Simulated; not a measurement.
Total energies of diborane mono OMe (CH8B2O) from the program at r2SCAN-D4/def2-TZVP, gas phase (1 Eh = 27.2114 eV = 2625.5 kJ/mol). The reference geometry is relaxed at r2SCAN-D4/def2-SVP.

| state | geometry | energy (Eh) |
| --- | --- | --- |
| charge 0 singlet | reference | -167.81411 |
| charge 1 doublet | reference | -167.41565 |
| free B atom (doublet) | – | -24.63675 |
| free O atom (triplet) | – | -75.05861 |
| free C atom (triplet) | – | -37.83292 |
| free H atom (doublet) | – | -0.49993 |

Q: Work out the vertical ionisation energy to the doublet.

A: E(charge 1 doublet) − E(charge 0 singlet) = -167.41565 − (-167.81411) = 0.39846 Eh = 10.84 eV. For comparison, −ε of the highest occupied level is 7.64 eV at this level, 3.20 eV less.

Q: What is the binding energy per atom against free atoms?

A: Atoms: 2 × (-24.63675) + 1 × (-75.05861) + 1 × (-37.83292) + 8 × (-0.49993) = -166.16447 Eh. Binding: -166.16447 − (-167.81411) = 1.64964 Eh = 44.89 eV, or 3.74 eV for each of 12 atoms (no zero-point energy, no counterpoise term).

Of two timed runs behind this (r2SCAN-D4/def2-TZVP single point; inputs of 12 atoms), the shorter took 1.4 s of wall time and the longer 4.7 s, on 4 threads of Intel Xeon Platinum 8559C. The hosts were shared with other jobs. The program was a development build.
